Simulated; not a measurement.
Computed with an electronic-structure code on PBE0-D4/def2-TZVP structures; ΔE is electronic, products minus reactants. CCSD(T)/CBS is the MP2 limit (def2-TZVPP, def2-QZVPP) plus CCSD(T) − MP2 in def2-TZVPP, frozen cores. This one scheme is used for every species. Functionals use def2-TZVPP. Each species was taken in one conformer, which may not be the lowest.

Consider the ligand exchange at a B–N bond: `CB(N)F` + `CCO` → `CCOB(C)F` + NH₃.

`CB(N)F`:

Cartesian coordinates in Å:
```
C -0.706 0.600 0.751
B 0.532 0.101 -0.070
N 0.497 -0.944 -0.996
F 1.719 0.710 0.118
H -0.506 0.514 1.823
H -1.627 0.056 0.532
H -0.884 1.662 0.557
H 1.312 -1.239 -1.507
H -0.337 -1.459 -1.207
```

`CCO`:

Z-matrix (Å, degrees):
```
C
C 1 1.513
H 1 1.092 2 110.6
H 1 1.093 2 110.8 3 120.4
H 1 1.095 2 111.1 3 -120.1
O 2 1.413 1 112.9 3 56.8
H 2 1.099 1 110.2 3 -178.8
H 2 1.093 1 110.3 3 -60.9
H 6 0.961 2 108.2 1 58.8
```

`CCOB(C)F`:

Cartesian coordinates in Å:
```
C -0.023 1.308 -1.722
C 0.607 -0.001 -1.308
O -0.148 -0.622 -0.272
B 0.135 -0.441 1.033
C -0.715 -1.117 2.154
F 1.176 0.337 1.373
H 0.525 1.741 -2.562
H -1.060 1.156 -2.029
H -0.006 2.025 -0.898
H 1.639 0.153 -0.981
H 0.616 -0.706 -2.142
H -1.134 -0.359 2.823
H -0.082 -1.756 2.778
H -1.530 -1.718 1.753
```

NH₃:

Z-matrix (Å, degrees):
```
N
H 1 1.013
H 1 1.013 2 107.1
H 1 1.013 2 107.1 3 -114.5
```

```tsv
level	ΔE (eV)
r2SCAN-D4	-0.26
ωB97M-V	-0.26
MP2/def2-TZVPP	-0.28
SCS-MP2/def2-QZVPP	-0.28
```

Task: What does CCSD(T)/CBS give? (Best estimate.)

Result: Computed: -0.28 eV. The listed levels differ from it by 0.02, 0.02, 0.00, 0.00 eV.

Largest T1 diagnostic among the species: 0.012.

The D4 term adds −0.04 eV with B3LYP and −0.03 eV with PBE0; it sums over pairs of atoms, weighted by their polarisabilities, and B3LYP, whose exchange is more repulsive, gets the larger term.

B3LYP here is the variant with VWN-RPA as its local correlation; programs differ in this.

CCSD(T)/CBS has its own doubt, a few kJ/mol and more with outer-core shells, so smaller differences from it don't rank the levels.

Wall times of runs on species here (4 to 14 atoms): PBE0-D4/def2-TZVPP single point (4 runs), 0.46 to 3.1 s each on 2 threads, plus one NVIDIA H100 GPU for one of the runs; wB97M-V/def2-TZVPP single point (4 runs), 1.9 to 9.5 s each on 2 threads, plus one NVIDIA H100 GPU for one of the runs; CCSD(T)/def2-QZVPP single point, 10 s on 2 threads; PBE0-D4/def2-TZVP vibrational analysis (3 runs), 7.5 to 92 s each on 2 threads. The processor was AMD EPYC 7R13 (where recorded). Some hosts and some GPUs were shared with other jobs. The program was a development build.
